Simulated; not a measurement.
Np56+, configuration [Kr] 5s1 (not the ground configuration). All-electron calculation, scalar-relativistic Kohn-Sham, r2SCAN, spin-polarised, spherical densities, finite nucleus; open shells are filled with parallel spins first (spin-orbit coupling, left out, can overturn this in heavy ions); meta-GGA in the generalised Kohn-Sham scheme; Fermi nuclear charge, rms radius 5.7436 fm. Program: a radial shooting solver on a logarithmic mesh with Libxc functionals.

Unscreened Slater integrals over Kohn-Sham orbitals (hartree). They are taken over the spin-up orbitals. Empty in this configuration: 4d.

\begin{tabular}{lr}
integral & value \\ \hline
F0(5s,5s) & 1.8313 \\
F0(5s,4p) & 2.1548 \\
G1(5s,4p) & 0.22812 \\
F0(5s,4s) & 2.1772 \\
G0(5s,4s) & 0.16877 \\
F0(5s,3d) & 2.4677 \\
G2(5s,3d) & 0.13126 \\
F0(5s,4d) & 2.1601 \\
G2(5s,4d) & 0.25060 \\
F0(4p,4p) & 2.9804 \\
F2(4p,4p) & 1.5428 \\
F0(4p,4s) & 3.0451 \\
G1(4p,4s) & 2.0349 \\
F0(4p,3d) & 3.7663 \\
F2(4p,3d) & 1.1077 \\
G1(4p,3d) & 0.35660 \\
G3(4p,3d) & 0.36379 \\
F0(4p,4d) & 2.9914 \\
F2(4p,4d) & 1.5224 \\
G1(4p,4d) & 1.8789 \\
G3(4p,4d) & 1.2092 \\
F0(4s,4s) & 3.1177 \\
F0(4s,3d) & 3.8888 \\
G2(4s,3d) & 0.38447 \\
F0(4s,4d) & 3.0594 \\
G2(4s,4d) & 1.5185 \\
F0(3d,3d) & 6.7831 \\
F2(3d,3d) & 3.4805 \\
F4(3d,3d) & 2.2453 \\
F0(3d,4d) & 3.8402 \\
F2(3d,4d) & 1.1768 \\
F4(3d,4d) & 0.59930 \\
G0(3d,4d) & 0.36917 \\
G2(3d,4d) & 0.47975 \\
G4(3d,4d) & 0.38095 \\
F0(4d,4d) & 3.0132 \\
F2(4d,4d) & 1.5286 \\
F4(4d,4d) & 1.0437 \\
\end{tabular}

Timing: the calculation behind this took 0.28 s (wall time) on one thread (processor not recorded).
